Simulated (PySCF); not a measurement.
An unknown is described by computed data only.

Formula: C7H13NO.

| Property | Result |
| --- | --- |
| XPS | C1s 290.2, C1s 290.3, C1s 290.6, C1s 290.8, C1s 291.0, C1s 291.5, C1s 293.3, N1s 405.5, O1s 536.6 eV [ΔSCF SCAN, pcX-2 on the ionised atom, pcseg-1 elsewhere, spin-free X2C] |
| 13C NMR | chemical shifts (computed TMS as zero) by class: 154.0 (1 C), 125.6 (1 C), 125.2 (1 C), 41.8 (1 C), 30.5 (1 C), 22.2 (1 C), 15.8 (1 C) ppm [GIAO KT3/pcSseg-1] |
| NMR, other nuclei | isotropic shieldings of nuclei other than C and H, by class: 136 (1 N), -68 (1 O) ppm [GIAO KT3/pcSseg-1] |
| Dipole | 3.90 D [CAM-B3LYP/def2-SVPD] |
| Valence photoelectron | vertical ionisation energy: 9.05 eV [ΔSCF CAM-B3LYP/def2-SVPD] |
| Rotational structure | rotational constants A, B, C: 4.090, 0.656, 0.614 GHz [PBE0-D3(BJ)/def2-SVP] |
| 1H NMR | chemical shifts (computed TMS as zero) by class: 5.62 (1 H), 5.61 (1 H), 4.57 (1 H), 3.30 (2 H), 2.14 (2 H), 1.76 (3 H), 1.75 (3 H) ppm [GIAO KT3/pcSseg-1] |

The electronic properties come from PySCF, for the isolated species, density fitting. Levels stand in brackets. Geometry: PBE0-D3(BJ)/def2-SVP, one conformer, isolated molecule. NMR classes are plain means over equivalent atoms (diastereotopic ones count apart unless rotation or inversion swaps them), as if these changed places fast.

Question: What is the compound? Reason from the data.

Answer: Numbering: `[CH3:1]/[CH:2]=[CH:3]\[CH2:4][CH2:5][NH:6][C:7]([CH3:8])=[O:9]`. Its formula, C7H13NO, gives 2 degrees of unsaturation: 0 rings and 2 π bonds in the structure found. 7 carbons fall into 7 classes; from least to most shielded: amide carbonyl carbon [C7] (154.0 ppm), alkene CH carbon [C2] (125.6 ppm), alkene CH carbon [C3] (125.2 ppm), sp3 carbon bound to nitrogen [C5] (41.8 ppm), allylic carbon [C4] (30.5 ppm), methyl carbon next to a carbonyl [C8] (22.2 ppm), allylic carbon [C1] (15.8 ppm). Hydrogen classes from least to most shielded: 1 H on an alkene CH carbon, C2 (5.62 ppm), 1 H on an alkene CH carbon, C3 (5.61 ppm), 1 H on an amide nitrogen, N6 (4.57 ppm), 2 H on an sp3 carbon bound to nitrogen, C5 (3.30 ppm, a mean of values up to 2.0 ppm apart in this geometry), 2 H on an allylic carbon, C4 (2.14 ppm), 3 H on a methyl carbon next to a carbonyl, C8 (1.76 ppm), 3 H on an allylic carbon, C1 (1.75 ppm). The other shieldings belong to: 136 ppm, amide nitrogen [N6]; -68 ppm, amide oxygen [O9]. The core levels belong to: C1s 290.2 eV, alkene CH carbon [C3]; C1s 290.3 eV, alkene CH carbon [C2]; C1s 290.6 eV, allylic carbon [C4]; C1s 290.8 eV, allylic carbon [C1]; C1s 291.0 eV, methyl carbon next to a carbonyl [C8]; C1s 291.5 eV, sp3 carbon bound to nitrogen [C5]; C1s 293.3 eV, amide carbonyl carbon [C7]; N1s 405.5 eV, amide nitrogen [N6]; O1s 536.6 eV, amide oxygen [O9]. The first electron is taken from the HOMO, whose largest Löwdin shares are 0.22 on an alkene CH carbon, 0.20 on an alkene CH carbon, 0.14 on the amide nitrogen and 0.10 on the amide oxygen. The optimised geometry has point group C1 and is an asymmetric top. Structure: `C/C=C\CCNC(C)=O`. Computed isomers that give other values at the same levels: `C=CC(=O)N(C)C(C)C` (rotational constant A: 3.032 GHz; this holds for the one conformer computed); `CCC(NC=O)=C(C)C` (rotational constant A: 2.240 GHz; this holds for the one conformer computed); `C=CC(=O)N(C)CCC` (rotational constant A: 2.260 GHz; this holds for the one conformer computed). The assignments are read from this structure; whether some other isomer fits the data as well wasn't checked.

Conformer computed: `[CH3:1]/[CH:2]=[CH:3]\[CH2:4][CH2:5][NH:6][C:7]([CH3:8])=[O:9]`: C2–C3–C4–C5 -97°, C3–C4–C5–N6 -56°, C4–C5–N6–C7 -100°, C5–N6–C7–C8 178°.

Timing: 7 timed runs behind this (inputs of 22 atoms) needed 60 s to 10 min of wall time each (median 4 min), on one thread of Arm Neoverse V2 (where recorded). Among them: KT3/pcSseg-1 NMR shielding, 60 s; PBE0-D3(BJ)/def2-SVP geometry optimisation (4 runs), 3.2 to 7.4 min each; TDDFT CAM-B3LYP/def2-SVPD, 10 min. Each time covers all that its run computed. Some hosts were shared with other jobs, which can slow a run.
